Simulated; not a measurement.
Reactions of AlGeH$_{7}$Si (`[AlH2][SiH2][GeH3]`).

Computed with an electronic-structure code on PBE0-D4/def2-TZVP structures; ΔE is electronic, products minus reactants. CCSD(T)/CBS is the MP2 limit (def2-TZVPP, def2-QZVPP) plus CCSD(T) − MP2 in def2-TZVPP, frozen cores. This one scheme is used for every species. Elements past krypton have def2 core potentials. For Ge, Te outer-core shells are correlated without core-valence functions, which leaves a few kJ/mol of doubt a bond. Scalar relativity is left out up to krypton. Each species was taken in one conformer, which may not be the lowest. Close contacts that the SMILES don't draw, and that count in the energies: Al···F 2.08 Å in `C=C(F)[SiH2][O][AlH2]`.

Question: Order these by ΔE at CCSD(T)/CBS, lowest first. (Best estimate.)
A. `[AlH2][SiH2][GeH3]` + `N[SiH](O)F` → `O[SiH](F)[NH][GeH3]` + `[AlH2][SiH3]`
B. `[AlH2][SiH2][GeH3]` + `CCC[TeH]` → `[AlH2][CH2]C[TeH]` + `C[SiH2][GeH3]`
C. `[AlH2][SiH2][GeH3]` + `C=C(F)[SiH2]O` → `C=C(F)[SiH2][O][AlH2]` + `[SiH3][GeH3]`
D. `[AlH2][SiH2][GeH3]` + CH₃SH → `CS[SiH2][GeH3]` + `[AlH3]`
E. `[AlH2][SiH2][GeH3]` + NH₃ → `N[SiH2][AlH2]` + GeH₄
F. `[AlH2][SiH2][GeH3]` + H–F → `F[SiH2][GeH3]` + `[AlH3]`
G. `[AlH2][SiH2][GeH3]` + `CC(=N)Cl` → `C[C](=N)[GeH3]` + `[AlH2][SiH2]Cl`

Answer: C (-174.9 kJ/mol), F (-100.5 kJ/mol), G (-68.6 kJ/mol), D (-41.5 kJ/mol), B (-15.1 kJ/mol), E (-3.3 kJ/mol), A (+19.3 kJ/mol).

Largest T1 diagnostic: 0.013, for `C=C(F)[SiH2][O][AlH2]`.

Wall-clock times of runs on species here (2 to 12 atoms): PBE0-D4/def2-TZVPP single point (21 runs), 0.15 to 6 s each on 2 to 4 threads; PBE0-D4/def2-TZVP vibrational analysis (17 runs), 1.2 s to 2.7 min each on 2 to 4 threads, plus one NVIDIA H100 GPU for one of the runs. They ran on various AMD EPYC, Arm Neoverse and Intel Xeon processors (where recorded). Some hosts and some GPUs were shared, so the times are rough. The program was a development build.
